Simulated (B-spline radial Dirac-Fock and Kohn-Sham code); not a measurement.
## Kohn-Sham estimates against Dirac-Fock for the levels of Ds¹⁰⁶⁺

System: Ds¹⁰⁶⁺, configuration [He] 2s2 (predicted ground configuration).

The density-functional columns are spherical, spin-unpolarised Dirac-Kohn-Sham results without Breit or QED terms: −ε is minus the orbital energy of the initial state and ΔSCF the difference of two total energies. The reference in the last column comes from multi-electron Dirac-Fock with separately optimised hole states, Breit and Lamb-shift corrections added in first order. All numbers are from a radial atomic solver, in eV; a selection of levels is shown. For the 1s level of heavy atoms much of the gap between ΔSCF and the reference is the Breit and QED part, -1193.4 eV here; for other levels the error of the functional can be larger.

```
level    LDA −ε  LDA ΔSCF  Dirac-Fock
   1s  199372.6  200546.1    199320.9
   2s   51530.2   51811.4     51594.6
```

Values without a named source are computed, but for edge energies of neutral atoms, which are taken from tables.
